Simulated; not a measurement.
Results of a calculation; reference values are marked as such.
Es76+, 23 electrons, occupied as [Ar] 3d5 (the NIST ground configuration). Level of theory: Dirac Kohn-Sham, Wu-Cohen GGA, spin-unpolarised, spherical densities, point nucleus; open shells fill j = l - 1/2 first (a radial shooting solver on a logarithmic mesh with Libxc functionals).

Unscreened Slater integrals over Kohn-Sham orbitals (eV). Large and small components are both included.

F0(3d5/2,3d5/2): 204.01
F2(3d5/2,3d5/2): 105.76
F4(3d5/2,3d5/2): 68.490
F0(3d5/2,3d3/2): 208.30
F2(3d5/2,3d3/2): 106.94
G2(3d5/2,3d3/2): 102.93
G4(3d5/2,3d3/2): 66.594
F0(3d5/2,3p3/2): 188.96
F2(3d5/2,3p3/2): 89.770
G1(3d5/2,3p3/2): 92.475
G3(3d5/2,3p3/2): 62.662
F0(3d5/2,3p1/2): 203.86
G3(3d5/2,3p1/2): 73.405
F0(3d3/2,3d3/2): 213.02
F2(3d3/2,3d3/2): 108.63
F0(3d3/2,3p3/2): 192.36
F2(3d3/2,3p3/2): 89.129
G1(3d3/2,3p3/2): 89.030
G3(3d3/2,3p3/2): 60.267
F0(3d3/2,3p1/2): 208.28
G1(3d3/2,3p1/2): 115.02
F0(3p3/2,3p3/2): 180.58
F2(3p3/2,3p3/2): 88.893
F0(3p3/2,3p1/2): 192.51
G2(3p3/2,3p1/2): 86.249
F0(3p1/2,3p1/2): 208.58

The run behind this needed 0.1 s of wall time on one thread (processor not recorded).
